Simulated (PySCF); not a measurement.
BrH, SMILES Br. Heavy atoms are numbered as in [BrH:1]. Hydrogens are named by the atom that carries them.

Coordinates come from a PBE0-D3(BJ)/def2-TZVPD optimisation.

Method: r2SCAN/def2-TZVPD (PySCF).

ESP charges are fitted to the potential on shells at 1.4 to 2.0 van der Waals radii. Atomic charges (e), one atom of each kind:

```tsv
atom	meta-Löwdin	IAO	ESP fit
Br1 (BrH)	___	-0.16	-0.19
H on Br1	___	0.16	0.19
```

Q: Some entries are withheld; supply them. (An estimate is asked for; the answer gives what the named calculation found.)

A: 
- Br1 (BrH), meta-Löwdin: -0.18
- H on Br1, meta-Löwdin: 0.18
